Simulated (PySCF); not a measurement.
## EPR parameters of C5H11Si2

C5H11Si2 (doublet state).
Structure used (GFN2-xTB), in Å, numbered top down from 1:
```
atom  x, y, z in Å
C1     2.846   -0.222    0.533
C2     1.632    0.003   -0.073
C3     1.555    0.448   -1.375
Si4    0.020   -0.299    0.875
C5    -1.212    1.171    0.745
Si6   -2.402    0.163   -0.370
C7    -1.248   -1.348   -0.117
H8     3.776   -0.059    0.011
H9     2.910   -0.569    1.549
H10    0.607    0.624   -1.851
H11    2.442    0.636   -1.958
H12    0.309   -0.769    2.237
H13   -1.646    1.460    1.698
H14   -0.812    2.079    0.300
H15   -3.761    0.001    0.152
H16   -2.460    0.638   -1.755
H17   -1.698   -2.149    0.462
H18   -0.868   -1.800   -1.029
```

The hyperfine couplings belong to this conformer and change with its torsions.

Identity: `[CH2]C(=C)[SiH]1C[SiH2]C1` [radical].

Computed, not measured: PySCF, UKS B3LYP, pcH-1 on C H Si, non-relativistic, mean-field spin-orbit, GIAO. One conformer (not necessarily the lowest) at the GFN2-xTB geometry, without solvent, vibrations or thermal averaging. The geometry wasn't refined by DFT: couplings that depend on bond lengths, twists or pyramidal angles can differ widely from those at the functional's own minimum. Stability of the SCF solution: not tested. ⟨S²⟩ is 0.778 where a pure state has 0.75.

- g1, g2, g3: 2.00221, 2.00276, 2.00286
- g_iso: 2.00261
- Form of g: rhombic: the two nearest values differ by 15 % of g3 − g1
- ⟨S²⟩: 0.7785 (exact 0.7500)
- Total energy: -776.12574 Eh

Isotropic coupling and dipolar principal values T1 to T3, in mT; ρ(0) is the spin density at the nucleus (MHz turned into mT with g_iso):

```csv
atom,isotope,a_iso,of which spin–orbit,T1,T2,T3,Mulliken spin population,ρ(0) (bohr⁻³)
C1,13C,1.96,0.00,-1.82,-1.76,3.58,0.68,0.0490
C2,13C,-1.67,0.00,-0.99,0.39,0.60,-0.26,-0.0415
C3,13C,2.07,0.00,-1.93,-1.86,3.80,0.71,0.0516
Si4,29Si,-0.28,0.00,-0.05,0.01,0.04,0.01,0.0089
C5,13C,-0.13,0.00,-0.03,0.00,0.02,0.00,-0.0033
Si6,29Si,-0.01,0.00,-0.02,0.00,0.02,0.00,0.0002
C7,13C,-0.13,0.00,-0.03,0.00,0.02,0.00,-0.0033
H8,1H,-1.40,0.00,-0.75,-0.07,0.82,-0.03,-0.0088
H9,1H,-1.48,0.00,-0.90,-0.01,0.91,-0.03,-0.0093
H10,1H,-1.55,0.00,-0.94,-0.01,0.96,-0.03,-0.0097
H11,1H,-1.49,0.00,-0.80,-0.07,0.87,-0.03,-0.0093
H12,1H,-0.01,0.00,-0.05,-0.04,0.09,0.00,0.0000
H13,1H,0.02,0.00,-0.02,-0.02,0.04,0.00,0.0001
H14,1H,0.03,0.00,-0.06,-0.04,0.10,0.00,0.0002
H15,1H,0.00,0.00,-0.01,-0.01,0.02,0.00,0.0000
H16,1H,0.00,0.00,-0.03,-0.03,0.05,0.00,0.0000
H17,1H,0.02,0.00,-0.02,-0.02,0.04,0.00,0.0001
H18,1H,0.03,0.00,-0.06,-0.04,0.10,0.00,0.0002
```

The largest Mulliken spin populations are on C3 (+0.71), C1 (+0.68) and C2 (-0.26). The positive populations add up to 1.39 and the negative ones to -0.39, together 2S = 1. The angles at C3 add up to 360.0°, so it is planar; its axial dipolar tensor and the negative couplings of its protons fit spin in a p orbital normal to that plane.

Axes: g2 points within 13° of the C3–H11 bond and g3 points within 15° of the C3–H10 bond.

Under fast tumbling the dipolar parts average out, and these isotropic splittings remain: 1 × 1H (H10, I = 1/2, 2 lines) with 1.55 mT, 1 × 1H (H11, I = 1/2, 2 lines) with 1.49 mT, 1 × 1H (H9, I = 1/2, 2 lines) with 1.48 mT and 1 × 1H (H8, I = 1/2, 2 lines) with 1.40 mT.

H8 and H9 aren't averaged: C1 is flat or nearly so (angle sum 360°), and its turn about the short C1–C2 bond (1.38 Å) is taken as slow.

The 29Si coupling of Si4 (-7.9 MHz) shows only in satellite lines or after enrichment, since that isotope makes up about 4.7 % of natural silicon.

The 13C coupling of C3 (57.9 MHz) shows only in satellite lines or after enrichment, since that isotope makes up about 1.07 % of natural carbon.

β density exceeds α density at some nuclei, such as C2 (-0.0415), H10 (-0.0097) and H11 (-0.0093), spin density in bohr⁻³. In a single determinant that takes different orbitals for the two spins, that is spin polarisation.

The run took 1.7 min of wall time (with the writing of density and orbital grids) on one thread, Arm Neoverse V1 (aarch64), on a shared host, and the process peaked at 1.0 GiB of memory.
